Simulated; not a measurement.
Starting geometry of a relaxation: SiGeBr2, start arrangement: trans-bent.

```xyz
4

Si    -0.0196     0.0000    -1.1662
Ge    -0.0196     0.0000     1.1438
Br    -2.0293     0.0000    -2.3212
Br     2.0684     0.0000     2.3438
```
Charge 0, spin multiplicity 1.

The numbers are results of PBE0-D3(BJ)/def2-TZVP, restricted as run, not measurements.

After 7 energy evaluations the energy has fallen by 3.40 kcal/mol and the network of the start is kept, and the end is a trans-bent chain Br–Si–Ge–Br. The end point (Cs): not proven a minimum (small imaginary modes left: 15i cm⁻¹).

Final geometry:
```xyz
4

Si    -0.0508     0.0000    -1.1131
Ge    -0.0130     0.0000     1.1286
Br    -1.9405     0.0000    -2.2644
Br     2.0042     0.0000     2.2491
```

Another start of this set ends 30.2 kcal/mol lower at this level (three-dimensional, 5 bonds (2 Br with 2 neighbours, 1 Ge with 3 neighbours, 1 Si with 3 neighbours); Cs). Bonds are judged by distance (1.2 times the sum of covalent radii, 1.32 for bridging hydrogen, 1.5 where pieces are held stiffly; atoms across a flat four-ring of two O, N, S or halogen bridges, and doubly bridged s-block atoms, are not joined).
